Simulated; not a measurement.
Reactions of FH₅O₂Si₂ (`O[Si](O)(F)[SiH3]`).

Calculated with an electronic-structure code (gas phase, PBE0-D4/def2-TZVP geometries, no zero-point term in ΔE). CBS: MP2 limit from def2 TZ/QZ plus the TZ coupled-cluster correction, frozen cores. This one scheme is used for every species. Functionals use def2-TZVPP. Elements past krypton have def2 core potentials. For Br, Hf, In outer-core shells are correlated without core-valence functions, which leaves a few kJ/mol of doubt a bond. Scalar relativity is left out up to krypton. One conformer a species, not always the lowest.

```csv
reaction,CCSD(T)/CBS(def2) (eV)
`O[Si](O)(F)[SiH3]` → `O[Si]O` + `F[SiH3]`,1.63
`O[Si](O)(F)[SiH3]` + `[CH3][In]([NH2])[OH]` → `[CH3][In]([NH2])[O][SiH3]` + `O[SiH](O)F`,?
`O[Si](O)(F)[SiH3]` + `C[SiH2]Cl` → `O[Si](O)(F)C[SiH2]Cl` + SiH₄,-0.35
`O[Si](O)(F)[SiH3]` + `OB(F)F` → `FB(F)O[SiH3]` + `O[SiH](O)F`,-1.02
`O[Si](O)(F)[SiH3]` + H₂S → `O[Si](F)([SiH3])S` + H₂O,?
`O[Si](O)(F)[SiH3]` + `C=COCCCl` → `C=C[Si](O)(O)F` + `[SiH3]OCCCl`,-1.56
`O[Si](O)(F)[SiH3]` + `C[SiH2][SiH2]F` → `C[Si](O)(F)[SiH3]` + `O[SiH2][SiH2]F`,0.34
`O[Si](O)(F)[SiH3]` + `[F][Hf]([F])([Cl])[Br]` → `O[Si](F)(F)[SiH3]` + `[OH][Hf]([F])([Cl])[Br]`,-0.08
`O[Si](O)(F)[SiH3]` → `O[SiH](O)F` + `[SiH2]`,?
`O[Si](O)(F)[SiH3]` + `ClC(Br)(Br)Br` → `O[Si](O)([SiH3])Br` + `FC(Cl)(Br)Br`,0.51
```

Problem. Fill in the missing values. (An estimate is asked.)

Solution. The program gave: `O[Si](O)(F)[SiH3]` + `[CH3][In]([NH2])[OH]` → `[CH3][In]([NH2])[O][SiH3]` + `O[SiH](O)F`: -1.29 eV; `O[Si](O)(F)[SiH3]` + H₂S → `O[Si](F)([SiH3])S` + H₂O: +0.50 eV; `O[Si](O)(F)[SiH3]` → `O[SiH](O)F` + `[SiH2]`: +2.32 eV.

Largest T1 diagnostic: 0.015, for `O[Si]O`.

Wall times of runs on species here (3 to 13 atoms): PBE0-D4/def2-TZVPP single point (27 runs), 0.2 to 10 s each on 2 to 4 threads, plus one NVIDIA H100 GPU for 3 of the runs; PBE0-D4/def2-TZVP vibrational analysis (22 runs), 0.8 s to 3 min each on 2 to 4 threads, plus one NVIDIA H100 GPU for 3 of the runs. They ran on various AMD EPYC, Arm Neoverse and Intel Xeon processors (where recorded). Some hosts and some GPUs were shared with other jobs. The program was a development build.
